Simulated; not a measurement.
# Nudged elastic band run: CH₉NOSi

Input file:

```yaml
crystal:
  periodic: [false, false, false]
  atoms:
    - { symbol: Si, position_ang: [-0.546033, -1.058916, 0.483226] }
    - { symbol: H, position_ang: [0.071434, -1.12683, -0.890908] }
    - { symbol: H, position_ang: [-1.960398, -0.545716, 0.334752] }
    - { symbol: H, position_ang: [0.219976, -0.138223, 1.388477] }
    - { symbol: "N", position_ang: [-0.372385, -2.667304, 1.166213] }
    - { symbol: H, position_ang: [-0.391502, 1.088, -1.706436] }
    - { symbol: O, position_ang: [-0.387932, 1.617406, -0.888108] }
    - { symbol: C, position_ang: [0.916374, 2.143352, -0.723584] }
    - { symbol: H, position_ang: [-0.610373, -2.778357, 2.156637] }
    - { symbol: H, position_ang: [-0.773691, -3.449742, 0.640378] }
    - { symbol: H, position_ang: [1.219186, 2.822106, -1.556508] }
    - { symbol: H, position_ang: [1.698962, 1.353646, -0.614689] }
    - { symbol: H, position_ang: [0.916383, 2.740678, 0.210752] }
basis:
  gaussian: { orbitals: def2-SVP }
hamiltonian:
  xc: pbe
neb:
  order_check: false
  images: 9
  f_tol: 0.03
  max_iterations: 60
  initial_path: linear
  final_atoms:
    - { symbol: Si, position_ang: [-0.9128917, -0.47644242, 0.83711324] }
    - { symbol: H, position_ang: [-0.81954865, 1.01485179, -3.39957252] }
    - { symbol: H, position_ang: [-2.2172223, -0.86553189, 0.21905156] }
    - { symbol: H, position_ang: [-1.0541229, 0.3231336, 2.10553244] }
    - { symbol: "N", position_ang: [-0.0368762, -1.9006483, 1.2915124] }
    - { symbol: H, position_ang: [-0.7594751, 0.84441128, -2.64980938] }
    - { symbol: O, position_ang: [-0.21601689, 0.49588767, -0.36085506] }
    - { symbol: C, position_ang: [1.03419545, 1.13376882, -0.19421633] }
    - { symbol: H, position_ang: [0.69364734, -1.86660207, 2.00472365] }
    - { symbol: H, position_ang: [0.12741907, -2.66071801, 0.6279213] }
    - { symbol: H, position_ang: [1.30724308, 1.6363912, -1.14529267] }
    - { symbol: H, position_ang: [1.84660616, 0.41207502, 0.05693514] }
    - { symbol: H, position_ang: [1.00704365, 1.9095233, 0.60715822] }
```

Launched with:

```bash
$ dft run input.yaml --threads 2 --pin off --max-ram 3072MiB --backend cpu --events-out ev --progress --plain --runs-dir out
```

Output, in part (warnings, iteration lines, the closing report on the highest movable image, with atoms numbered from 0):

```
NEB end point (image 0): max|allowed force component| = 1.838e-2 eV/Å (the criterion of neb.relax_end_points is 1.000e-2)
NEB end point (image 10): max|allowed force component| = 6.132e-3 eV/Å (the criterion of neb.relax_end_points is 1.000e-2)
NEB iter   1: max|band force component| = 4.230e0 eV/Å  barrier→ = 4.8378 eV  barrier← = 5.5433 eV  Δτ_max = 0.2000 Å  (316 SCF iters)
NEB iter   2: max|band force component| = 4.338e0 eV/Å  barrier→ = 3.2632 eV  barrier← = 3.9688 eV  Δτ_max = 0.1013 Å  (306 SCF iters)
NEB iter   3: max|band force component| = 3.792e0 eV/Å  barrier→ = 2.7178 eV  barrier← = 3.4234 eV  Δτ_max = 0.2000 Å  (267 SCF iters)
NEB iter   4: max|band force component| = 2.634e0 eV/Å  barrier→ = 1.9752 eV  barrier← = 2.6808 eV  Δτ_max = 0.2000 Å  (279 SCF iters)
NEB iter   5: max|band force component| = 1.946e0 eV/Å  barrier→ = 1.5417 eV  barrier← = 2.2472 eV  Δτ_max = 0.2000 Å  (257 SCF iters)
NEB iter   6: max|band force component| = 1.861e0 eV/Å  barrier→ = 1.0331 eV  barrier← = 1.7386 eV  Δτ_max = 0.2000 Å  (256 SCF iters)
NEB iter   7: max|band force component| = 9.391e-1 eV/Å  barrier→ = 0.8539 eV  barrier← = 1.5595 eV  Δτ_max = 0.2000 Å  (251 SCF iters)
NEB iter   8: max|band force component| = 1.176e0 eV/Å  barrier→ = 0.8212 eV  barrier← = 1.5268 eV  CI = image 4  Δτ_max = 0.1968 Å  (253 SCF iters)
NEB iter   9: max|band force component| = 1.108e0 eV/Å  barrier→ = 0.7922 eV  barrier← = 1.4977 eV  CI = image 4  Δτ_max = 0.2000 Å  (250 SCF iters)
NEB iter  10: max|band force component| = 1.613e0 eV/Å  barrier→ = 0.9917 eV  barrier← = 1.6972 eV  CI = image 4  Δτ_max = 0.1987 Å  (253 SCF iters)
NEB iter  11: max|band force component| = 1.026e0 eV/Å  barrier→ = 1.0416 eV  barrier← = 1.7472 eV  CI = image 4  Δτ_max = 0.1876 Å  (241 SCF iters)
NEB iter  12: max|band force component| = 4.641e-1 eV/Å  barrier→ = 1.1138 eV  barrier← = 1.8194 eV  CI = image 4  Δτ_max = 0.1949 Å  (259 SCF iters)
NEB iter  13: max|band force component| = 5.130e-1 eV/Å  barrier→ = 1.0644 eV  barrier← = 1.7699 eV  CI = image 4  Δτ_max = 0.0969 Å  (247 SCF iters)
NEB iter  14: max|band force component| = 1.714e-1 eV/Å  barrier→ = 1.0425 eV  barrier← = 1.7480 eV  CI = image 4  Δτ_max = 0.0619 Å  (253 SCF iters)
NEB iter  15: max|band force component| = 3.399e-1 eV/Å  barrier→ = 1.0467 eV  barrier← = 1.7522 eV  CI = image 4  Δτ_max = 0.0310 Å  (235 SCF iters)
NEB iter  16: max|band force component| = 1.901e-1 eV/Å  barrier→ = 1.0406 eV  barrier← = 1.7461 eV  CI = image 4  Δτ_max = 0.0305 Å  (241 SCF iters)
NEB iter  17: max|band force component| = 9.642e-2 eV/Å  barrier→ = 1.0385 eV  barrier← = 1.7441 eV  CI = image 4  Δτ_max = 0.0271 Å  (242 SCF iters)
NEB iter  18: max|band force component| = 7.786e-2 eV/Å  barrier→ = 1.0371 eV  barrier← = 1.7426 eV  CI = image 4  Δτ_max = 0.0303 Å  (223 SCF iters)
NEB iter  19: max|band force component| = 1.175e-1 eV/Å  barrier→ = 1.0355 eV  barrier← = 1.7411 eV  CI = image 4  Δτ_max = 0.0153 Å  (229 SCF iters)
NEB iter  20: max|band force component| = 2.534e-2 eV/Å  barrier→ = 1.0356 eV  barrier← = 1.7411 eV  CI = image 4  Δτ_max = 0.0000 Å  (491 SCF iters)
Total energy: -12581.18194321 eV, -462.3499085816 hartree
Atom 0 at    -0.988230    -0.365676     0.340280 Å, force    -0.026659     0.010954     0.015060 eV/Å
Atom 1 at    -0.834592    -0.935727    -1.330862 Å, force     0.004187    -0.021184     0.005902 eV/Å
Atom 2 at    -2.483895    -0.275992     0.163834 Å, force    -0.000540    -0.008483     0.005045 eV/Å
Atom 3 at    -0.751648     0.471164     1.597017 Å, force     0.001901     0.001478    -0.007952 eV/Å
Atom 4 at    -0.107071    -1.779579     0.830392 Å, force     0.000922    -0.010872    -0.001883 eV/Å
Atom 5 at    -0.283427     0.075262    -1.413920 Å, force     0.010337     0.028655     0.010782 eV/Å
Atom 6 at    -0.148045     0.983185    -0.738229 Å, force    -0.006275    -0.002797    -0.020302 eV/Å
Atom 7 at     1.156644     1.494596    -0.448456 Å, force     0.014871     0.003184     0.005558 eV/Å
Atom 8 at     0.061647    -1.945119     1.825522 Å, force     0.004196     0.004481     0.001374 eV/Å
Atom 9 at    -0.101514    -2.638508     0.277117 Å, force    -0.001970    -0.001500    -0.011338 eV/Å
Atom 10 at     1.440791     2.223255    -1.233319 Å, force    -0.000203    -0.003508    -0.000491 eV/Å
Atom 11 at     1.913276     0.681673    -0.400043 Å, force    -0.000904    -0.000703     0.001839 eV/Å
Atom 12 at     1.126065     2.011565     0.530868 Å, force     0.000138     0.000294    -0.003595 eV/Å
Dipole moment:     0.473452    -0.025809     0.029019 e Å
```

It converged. Neighbouring images differ by up to 1.3 eV, so the band resolves the path poorly. Another band between the same ends (9 images) ends at a top of the same energy, where a vibrational analysis finds 1 clearly imaginary mode. The orbitals stay closed-shell, which can raise the energy where a bond breaks towards radicals; this wasn't checked here.

Final band (atoms are numbered from 1 in the order of the input):

```json
{"image": "0", "path coordinate (Å)": "0.00", "energy (eV)": "0.00", "Si1–H2 (Å)": "1.51", "H6–O7 (Å)": "0.97", "Si1–O7 (Å)": "3.01"}
{"image": "1", "path coordinate (Å)": "1.08", "energy (eV)": "0.03", "Si1–H2 (Å)": "1.51", "H6–O7 (Å)": "0.97", "Si1–O7 (Å)": "3.15"}
{"image": "2", "path coordinate (Å)": "2.16", "energy (eV)": "0.12", "Si1–H2 (Å)": "1.51", "H6–O7 (Å)": "0.97", "Si1–O7 (Å)": "3.14"}
{"image": "3", "path coordinate (Å)": "3.24", "energy (eV)": "0.46", "Si1–H2 (Å)": "1.53", "H6–O7 (Å)": "0.98", "Si1–O7 (Å)": "2.60"}
{"image": "4", "path coordinate (Å)": "4.32", "energy (eV)": "1.04", "Si1–H2 (Å)": "1.77", "H6–O7 (Å)": "1.14", "Si1–O7 (Å)": "1.92"}
{"image": "5", "path coordinate (Å)": "5.21", "energy (eV)": "-0.23", "Si1–H2 (Å)": "2.44", "H6–O7 (Å)": "1.81", "Si1–O7 (Å)": "1.72"}
{"image": "6", "path coordinate (Å)": "6.11", "energy (eV)": "-0.64", "Si1–H2 (Å)": "3.25", "H6–O7 (Å)": "2.29", "Si1–O7 (Å)": "1.69"}
{"image": "7", "path coordinate (Å)": "7.00", "energy (eV)": "-0.69", "Si1–H2 (Å)": "3.89", "H6–O7 (Å)": "2.48", "Si1–O7 (Å)": "1.69"}
{"image": "8", "path coordinate (Å)": "7.89", "energy (eV)": "-0.70", "Si1–H2 (Å)": "4.19", "H6–O7 (Å)": "2.44", "Si1–O7 (Å)": "1.69"}
{"image": "9", "path coordinate (Å)": "8.79", "energy (eV)": "-0.70", "Si1–H2 (Å)": "4.37", "H6–O7 (Å)": "2.40", "Si1–O7 (Å)": "1.69"}
{"image": "10", "path coordinate (Å)": "9.68", "energy (eV)": "-0.71", "Si1–H2 (Å)": "4.49", "H6–O7 (Å)": "2.38", "Si1–O7 (Å)": "1.69"}
```

Run time: 5.6 min on 2 threads of Arm Neoverse V1 (shared host), peak memory 0.14 GiB.
